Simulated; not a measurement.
Consider the redistribution: `[CH3][Y]([NH2])[F]` + `N[Si](F)(F)[SiH3]` → `[CH3][Y]([NH2])[NH2]` + `F[Si](F)(F)[SiH3]`.

Calculated with an electronic-structure code (gas phase, PBE0-D4/def2-TZVP geometries, no zero-point term in ΔE). CCSD(T)/CBS is the MP2 limit (def2-TZVPP, def2-QZVPP) plus CCSD(T) − MP2 in def2-TZVPP, frozen cores. Functionals use def2-TZVPP. HSE06 is defined as in plane-wave codes. Elements past krypton have def2 core potentials. For Y outer-core shells are correlated without core-valence functions, which leaves a few kJ/mol of doubt a bond. One conformer a species, not always the lowest.

```
             level  ΔE (kcal/mol)  difference from CCSD(T)/CBS
       LDA (SPW92)           13.9                          1.9
           BLYP-D4           13.8                          1.8
         r2SCAN-D4           13.0                          1.0
          HSE06-D4           13.6                          1.6
          BHLYP-D4           13.2                          1.2
          PBE-QIDH           12.6                          0.6
  CCSD(T)/def2-SVP           17.1                          5.1
     HF/def2-TZVPP           11.7                         -0.3
    MP2/def2-TZVPP           10.9                         -1.1
CCSD(T)/def2-TZVPP           10.7                         -1.3
       CCSD(T)/CBS           12.0                            0
```

Largest T1 diagnostic among the species: 0.013.

In def2-TZVPP, CCSD(T) changes the Hartree–Fock value by −1.0 kcal/mol (the triples alone add −0.0 kcal/mol) and MP2 changes it by −0.8 kcal/mol. At CCSD(T), def2-SVP lies +5.1 kcal/mol from the extrapolated value and def2-TZVPP −1.3 kcal/mol.

CCSD(T)/CBS has its own doubt, a few kJ/mol and more with outer-core shells, so smaller differences from it don't rank the levels.

Wall times of runs on species here (8 to 11 atoms): BLYP-D4/def2-TZVPP single point (4 runs), 1.9 to 3.7 s each; BHLYP-D4/def2-TZVPP single point (4 runs), 2.2 to 3.6 s each; r2SCAN-D4/def2-TZVPP single point (4 runs), 4 to 6 s each; CCSD(T)/def2-SVP single point (4 runs), 4.1 to 7.5 s each; PBE0-D4/def2-TZVP relaxation (4 runs), 19 to 45 s each; CCSD(T)/def2-TZVPP single point (4 runs), 1.8 to 2.9 min each. They ran on 4 threads of Arm Neoverse V1 (where recorded). Some hosts were shared, and the program was a development build.
